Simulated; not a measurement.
Species: the flerovium ion Fl3+. Configuration: [Hg] 5f14 6p5 6d10 7s2 (not the ground configuration).

All-electron calculation, non-relativistic Kohn-Sham, PBE, spin-polarised, spherical densities, point nucleus; open shells are filled with parallel spins first (spin-orbit coupling, left out, can overturn this in heavy ions); relativity is left out, which matters for an element this heavy. Program: a radial shooting solver on a logarithmic mesh with Libxc functionals.

Energy parts (hartree):
| part | energy |
|---|---|
| total | -42692.9247 |
| kinetic | 42686.1771 |
| electron-nucleus | -101004.6389 |
| Hartree | 16241.7621 |
| exchange-correlation | -616.2250 |

Orbitals (lengths in bohr, moments of r in powers of bohr; r(90%) holds 90 % of the orbital's charge):
| orbital | occ. | eigenvalue (hartree) | r(90%) | <r^2> |
|---|---|---|---|---|
| 1s up | 1 | -5763.443 | 0.0235 | 0.0002343 |
| 1s down | 1 | -5763.440 | 0.0235 | 0.0002343 |
| 2s up | 1 | -1045.511 | 0.0841 | 0.003542 |
| 2s down | 1 | -1045.510 | 0.0841 | 0.003542 |
| 2p up | 3 | -1018.620 | 0.0745 | 0.002586 |
| 2p down | 3 | -1018.617 | 0.0745 | 0.002586 |
| 3s up | 1 | -284.4891 | 0.196 | 0.02067 |
| 3s down | 1 | -284.4876 | 0.196 | 0.02067 |
| 3p up | 3 | -270.7004 | 0.189 | 0.01866 |
| 3p down | 3 | -270.6984 | 0.189 | 0.01866 |
| 3d up | 5 | -244.9131 | 0.168 | 0.01385 |
| 3d down | 5 | -244.9111 | 0.168 | 0.01385 |
| 4s up | 1 | -82.11851 | 0.393 | 0.08637 |
| 4s down | 1 | -82.11584 | 0.393 | 0.08636 |
| 4p up | 3 | -75.28168 | 0.392 | 0.08492 |
| 4p down | 3 | -75.27878 | 0.392 | 0.08491 |
| 4d up | 5 | -62.41569 | 0.388 | 0.08027 |
| 4d down | 5 | -62.41277 | 0.388 | 0.08027 |
| 4f up | 7 | -44.26134 | 0.367 | 0.06777 |
| 4f down | 7 | -44.25866 | 0.367 | 0.06777 |
| 5s up | 1 | -21.49872 | 0.754 | 0.3237 |
| 5s down | 1 | -21.49355 | 0.754 | 0.3237 |
| 5p up | 3 | -18.47009 | 0.776 | 0.3390 |
| 5p down | 3 | -18.46470 | 0.776 | 0.3389 |
| 5d up | 5 | -12.94397 | 0.827 | 0.3764 |
| 5d down | 5 | -12.93781 | 0.827 | 0.3762 |
| 5f up | 7 | -5.80199 | 0.960 | 0.4799 |
| 5f down | 7 | -5.79288 | 0.959 | 0.4790 |
| 6s up | 1 | -4.66592 | 1.55 | 1.353 |
| 6s down | 1 | -4.63652 | 1.55 | 1.355 |
| 6p up | 3 | -3.61678 | 1.67 | 1.560 |
| 6p down | 2 | -3.58824 | 1.67 | 1.564 |
| 6d up | 5 | -1.91609 | 2.08 | 2.311 |
| 6d down | 5 | -1.89315 | 2.09 | 2.331 |
| 7s up | 1 | -1.17121 | 3.53 | 6.928 |
| 7s down | 1 | -1.16779 | 3.53 | 6.960 |

The highest occupied level is 7s down at -31.777 eV. Summed over all electrons, <r^2> = 63.51 bohr^2, which gives a Langevin (diamagnetic) susceptibility term of -50.3 x 10^-6 cm^3/mol. Virial ratio -V/T = 2.00016.

Run time: the calculation behind this needed 0.28 s on one thread (processor not recorded).
